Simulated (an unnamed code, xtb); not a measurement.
## Relative energy of two structures of FGeHSi

Structure I: a singlet given by its coordinates. Structure II: a singlet given by its coordinates. Both are isolated molecules in the gas phase, relaxed with PBE0-D4/def2-TZVP.

I (Å):

```xyz
4

F     0.5974    0.2106    1.0240
Ge    1.2233   -0.8489   -0.7803
Si   -0.0141   -1.4347    1.1111
H    -0.5133   -1.0953   -0.5335
```

Close contacts (Å): F1–Ge2 2.18, F1–Si3 1.76, Ge2–Si3 2.33, Ge2–H4 1.77, Si3–H4 1.75.

II (Å):

```yaml
atoms:
  - { symbol: F, position_ang: [-2.6115, -2.1447, -1.9755] }
  - { symbol: Ge, position_ang: [-1.7984, -3.8692, 0.9399] }
  - { symbol: Si, position_ang: [-1.4815, -2.7799, -1.0308] }
  - { symbol: H, position_ang: [-0.1622, -2.5298, -1.6770] }
```

Close contacts (Å): F1–Si3 1.60, Ge2–Si3 2.27, Si3–H4 1.49.

**Question.** Estimate E(II) − E(I) at the level CCSD(T)/def2-TZVPP.

**Answer.** Calculated at CCSD(T)/def2-TZVPP: E(II) − E(I) = −41.6 kJ/mol, so structure II lies lower.

The same difference at several levels:

```
             level           geometry  E(II) − E(I) (kJ/mol)  departure from the last row (kJ/mol)  job, with rough time for the two
 PBE0-D4/def2-TZVP  PBE0-D4/def2-TZVP                   −29.0                                 +12.6                optimisation, 39 s
     HF/def2-TZVPP  PBE0-D4/def2-TZVP                   −73.0                                 −31.4           part of the CCSD(T) run
    MP2/def2-TZVPP  PBE0-D4/def2-TZVP                   −40.8                                  +0.8           part of the CCSD(T) run
CCSD(T)/def2-TZVPP  PBE0-D4/def2-TZVP                   −41.6                                                      single point, 46 s
```

None of the levels shown reverses the order. The largest departure from CCSD(T)/def2-TZVPP is that of HF/def2-TZVPP, 31.4 kJ/mol. At CCSD(T)/def2-TZVPP a triplet with the links of II lies below this singlet. Levels run at GFN2-xTB geometries aren't shown.

With harmonic frequencies from PBE0-D4/def2-TZVP (ideal gas, rigid rotor, one conformer each, 298.15 K, 1 atm): the zero-point term adds +2.5 kJ/mol; ΔH is −38.2 and ΔG −40.2 kJ/mol.

The correlated steps freeze 15 core orbitals; the filled d shell of Ge is correlated, in a basis made for valence electrons. Mirror images aren't counted in ΔG. Run with the unnamed code; the last row on 2 threads of Intel(R) Xeon(R) Platinum 8375C CPU @ 2.90GHz (Ice Lake) on a shared host.
